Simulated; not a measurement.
**Abstraction of Cl: SiH(CH3)Cl2 + SiCl3 → SiH(CH3)Cl + SiCl4**

Species: SiH(CH3)Cl2 (methyldichlorosilane), singlet; SiCl3 `Cl[Si](Cl)Cl`, doublet; SiH(CH3)Cl, doublet; SiCl4 (silicon tetrachloride) `Cl[Si](Cl)(Cl)Cl`, singlet. A radical takes Cl: the energy is the difference in strength between two Si–Cl bonds in different surroundings.

Shapes, held fixed at every level: PBE0-D4/def2-TZVP. Programs: an electronic-structure code. The zero-point and thermal change to 298 K, harmonic and unscaled (PBE0-D4/def2-TZVP), is -1.9 kJ/mol.

Estimate ΔH(298 K) of this reaction.

The highest level, CCSD(T)/CBS estimate, gives ΔH(298 K) = +14.6 kJ/mol; the levels span +9.6 to +18.6. The column of differences is taken from that level and isn't an error. No measured value is set beside it here. Open shells run unrestricted. The CBS estimate extrapolates MP2 from def2-TZVPP and def2-QZVPP and adds CCSD(T) − MP2 in the triple-zeta set, cores frozen.

| level | kind | ΔH(298 K) (kJ/mol) | less CCSD(T)/CBS estimate |
| --- | --- | --- | --- |
| HF/def2-TZVPP | Hartree–Fock | +18.4 | +3.8 |
| B3LYP-D4/def2-TZVPP | global hybrid | +18.6 | +4.0 |
| BHLYP-D4/def2-TZVPP | global hybrid | +16.2 | +1.6 |
| r2SCAN0-D4/def2-TZVPP | global hybrid | +16.7 | +2.1 |
| wB97X-V/def2-TZVPP | range-separated hybrid | +15.2 | +0.6 |
| CCSD(T)/def2-SVP | coupled cluster or CI | +9.6 | -5.0 |
| CCSD/def2-SVP | coupled cluster or CI | +9.6 | -5.0 |
| CCSD(T)/CBS estimate | coupled cluster or CI | +14.6 | 0.0 |

Cost: 28 of the runs behind this (inputs of 4 to 8 atoms) took 1.7 s to 1.9 min of wall time each (median 6.3 s), on 2 threads of AMD EPYC 7R13 (where recorded), plus one NVIDIA H100 GPU for one of the runs. Some hosts and some GPUs were shared with other jobs. The program was a development build.
